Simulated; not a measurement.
Q: The astatine anion At-, [Rn], held by a Watson sphere: a shell of charge +1.35 at radius R that stands for the Madelung well of a crystal (potential energy -1.35/R inside, -1.35/r outside, in hartree with lengths in bohr). Method: scalar-relativistic Kohn-Sham, PBE, spin-polarised, spherical densities, point nucleus; computed with a radial shooting solver on a logarithmic mesh with Libxc functionals. Response by self-consistent Sternheimer equations with the Hartree and adiabatic LDA kernel, the relativistic mass of each level held fixed and spin-orbit coupling left out. The sphere does not respond.

| R (bohr) | e(5d) (eV) | e(6s) (eV) | e(6p) (eV) | <r> 6p (bohr) | sum of <r^2> (bohr^2) | X-ray form factor at sin(theta)/lambda = 0.3 1/angstrom | alpha (bohr^3) |
|---|---|---|---|---|---|---|---|
| 3.07 | -41.261 | -21.676 | -9.430 | 2.649 | 84.96 | 63.643 | 43.12 |
| 4.4 | -39.652 | -19.739 | -7.637 | 2.783 | 90.76 | 63.692 | 61.42 |
| 4.68 | -39.349 | -19.406 | -7.301 | 2.799 | 91.58 | 63.695 | 65.08 |
| 5.51 | -38.529 | -18.538 | -6.416 | 2.834 | 93.40 | 63.699 | 74.90 |
| 5.75 | -38.316 | -18.317 | -6.190 | 2.841 | 93.79 | 63.699 | 77.40 |
| 5.82 | -38.255 | -18.254 | -6.127 | 2.843 | 93.89 | 63.700 | 78.10 |
| 5.88 | -38.204 | -18.202 | -6.073 | 2.845 | 93.97 | 63.700 | 78.69 |
| 6.39 | -37.795 | -17.783 | -5.648 | 2.855 | 94.60 | 63.701 | 83.31 |

Estimate the row for R = 3.63 bohr.

A: e(5d) (eV) -40.546; e(6s) (eV) -20.777; e(6p) (eV) -8.650; <r> 6p (bohr) 2.717; sum of <r^2> (bohr^2) 87.82; X-ray form factor at sin(theta)/lambda = 0.3 1/angstrom 63.673; alpha (bohr^3) 50.79.

Time and hardware: 9 timed runs behind this took 0.75 to 0.88 s of wall time each (median 0.79 s), on one thread (processor not recorded).
